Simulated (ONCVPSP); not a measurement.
## Before and after: ONCV potential for mendelevium

```json
{
 "Element": "mendelevium (Md)",
 "Generator": "ONCVPSP 4.0.1",
 "Type": "optimised norm-conserving Vanderbilt (ONCV)",
 "Functional": "PBE",
 "Relativity": "scalar-relativistic",
 "Frozen core": "[Xe] 4f14 5d10",
 "Valence charge": "23",
 "Reference configuration": "5f13 6s2 6p6 (charge +2)",
 "Partial waves": "6s: rc 2.05 bohr, ncon 3, nbas 8, qcut 7 1/bohr, 2 projectors, debl 2.7 Ha; 6p: rc 1.50 bohr, ncon 3, nbas 8, qcut 4.9 1/bohr, 1 projector; d scattering state at 0.18 Ha: rc 1.80 bohr, ncon 4, nbas 9, qcut 6.2 1/bohr, 2 projectors, debl 3.4 Ha; 5f: rc 0.95 bohr, ncon 4, nbas 8, qcut 10.6 1/bohr, 2 projectors, debl 1.8 Ha",
 "Local potential": "polynomial inside 0.90 bohr (lpopt 5, dvloc0 6 Ha)",
 "Core correction": "Teter function, fcfact 5.75, rcfact 1.7"
}
```

In the s channel the program set the typed energies aside and used -2.832, 0.050 Ha. In the d channel the program set the typed energies aside and used 0.050, 3.450 Ha.

Change: local potential polynomial inside 0.70 bohr (lpopt 2, dvloc0 0 Ha).

Cutoffs: the cutoffs (Ha) at which the residual kinetic energy of the hardest occupied pseudo-wave falls to 1 and 0.1 mHa per electron; they do not see the model core or the augmentation charge, which bear on the density cutoff. Errors are all-electron minus pseudo energies relative to the spin-unpolarised reference configuration.

Q: What does the change do?

A: The potential gets neither clearly harder nor softer (280 Ha and 318 Ha → 280 Ha and 318 Ha); both files keep a bound ghost (p, s); the lowest positive-energy flag moves from d at 107.9 eV to d at 34.7 eV; of the 3 tests that both files solve, the error grows in 1 and shrinks in 0 by more than 15 % and 0.3 meV (median size 8.2 → 8.4 meV).

```csv
quantity,base,changed
"cutoff, loose",280 Ha,280 Ha
"cutoff, tight",318 Ha,318 Ha
bound ghosts,"s, p","s, p"
GHOST(+) flags under 300 eV,d at 107.9 eV,d at 34.7 eV
tests with a reliable result,3 of 4,3 of 4
"error for 5f13 6s2 6p6 7s2, meV [ΔE -19.59 eV]",+8.2,+8.4
"error for 5f13 6s2 6p6 7s1, meV [ΔE -12.78 eV]",+7.0,+7.0
"error for 5f12 6s2 6p6, meV [ΔE 27.96 eV]",+16,+23
s: phases at 2.09 bohr within 0.05 rad from the reference energy up to (Ha; the scan ends near 5),to the end of the scan,5.0
p: phases at 1.52 bohr within 0.05 rad from the reference energy up to (Ha; the scan ends near 5),2.9,2.4
d: phases at 1.83 bohr within 0.05 rad from the reference energy up to (Ha; the scan ends near 5),n/a,n/a
f: phases at 0.96 bohr within 0.05 rad from the reference energy up to (Ha; the scan ends near 5),to the end of the scan,to the end of the scan
"rms error of d²Exc/dni dnj with the model core, mHa",4.70,4.70
```

 A true bound ghost makes a file unfit for plane-wave use even where its test errors are small: the radial tests pick states by their node count and pass the ghost by.

Cost: of two timed runs behind this, the shorter took 7.7 s of wall time and the longer 9.6 s, on one thread (processor not recorded).
